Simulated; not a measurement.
Reactions of `[CH3][GeH]([Cl])[I]`.

Gas-phase electronic energies from the program, PBE0-D4/def2-TZVP geometries. CCSD(T)/CBS is the MP2 limit (def2-TZVPP, def2-QZVPP) plus CCSD(T) − MP2 in def2-TZVPP, frozen cores. This one scheme is used for every species, atoms too. Double bonds are as drawn, so ΔE can hold a change between cis and trans. Functionals use def2-TZVPP. No spin–orbit coupling; open shells (•) take unrestricted orbitals. Spin–orbit coupling would lower the free atoms: a little for C, Cl; clearly for Ge; strongly for I. def2 core potentials past Kr. For Ge, I, Se outer-core shells are correlated without core-valence functions, so the limit isn't a true one: a few kJ/mol of doubt a bond, and 10 to 20 or more in all where bonds break to atoms. Scalar relativity is left out up to krypton. One conformer a species, not always the lowest.

| reaction | ωB97M-V (eV) | r2SCAN-D4 (eV) | B2PLYP (eV) | PBE-D4 (eV) |
| --- | --- | --- | --- | --- |
| `[CH3][GeH]([Cl])[I]` + H₂S → `[CH3][GeH]([SH])[Cl]` + HI | 0.36 | 0.35 | 0.37 | 0.35 |
| `[CH3][GeH]([Cl])[I]` + NH₃ → `[CH3][GeH]([NH2])[Cl]` + HI | 0.70 | 0.73 | 0.70 | 0.76 |
| `[CH3][GeH]([Cl])[I]` + H–F → `[F][GeH]([Cl])[I]` + CH₄ | -0.67 | -0.74 | -0.73 | -0.65 |
| `[CH3][GeH]([Cl])[I]` + `[SiH3][SeH]` → `[CH3][GeH]([Cl])[SeH]` + `[SiH3]I` | 0.00 | 0.01 | 0.00 | 0.01 |
| `[CH3][GeH]([Cl])[I]` + H₂Se → `[CH3][GeH]([Cl])[SeH]` + HI | 0.25 | 0.25 | 0.25 | 0.23 |
| `[CH3][GeH]([Cl])[I]` → `[CH2]` (triplet) + `[Cl][GeH2][I]` | 5.02 | 4.77 | 4.90 | 5.04 |
| `[CH3][GeH]([Cl])[I]` + `B/C=C/C` → `B/C(C)=C/C` + `[Cl][GeH2][I]` | 0.49 | 0.50 | 0.52 | 0.46 |
| `[CH3][GeH]([Cl])[I]` → `CI` + `[Cl][GeH]` | 2.47 | 2.66 | 2.41 | 2.42 |
| `[CH3][GeH]([Cl])[I]` → C• + Cl• + Ge• + 4 H• + I• | 25.80 | 26.07 | 25.50 | 26.17 |
| `[CH3][GeH]([Cl])[I]` + H₂ → `[CH3][GeH2][Cl]` + HI | 0.70 | 0.76 | 0.68 | 0.76 |

Question: Give the CCSD(T)/CBS values in the same order. (Estimate.)

Answer: the program gave: 0.39, 0.74, -0.55, 0.01, 0.27, 5.03, 0.52, 2.54, 26.09, 0.75 eV.

Largest T1 diagnostic: 0.013, for `[Cl][GeH]`.

Wall times of runs on species here (2 to 14 atoms): PBE-D4/def2-TZVPP single point (21 runs), 0.1 to 3.4 s each on 2 to 4 threads; B97M-V/def2-TZVPP single point (20 runs), 0.15 to 12 s each on 2 to 4 threads; CCSD(T)/def2-QZVPP single point (11 runs), 0.15 to 63 s each on 2 to 4 threads, plus one NVIDIA H100 GPU for one of the runs; PBE0-D4/def2-TZVP vibrational analysis (20 runs), 0.15 s to 2.9 min each on 2 to 4 threads, plus one NVIDIA H100 GPU for one of the runs. They ran on various AMD EPYC, Arm Neoverse and Intel Xeon processors (where recorded). Some hosts and some GPUs were shared, so the times are rough. The program was a development build.
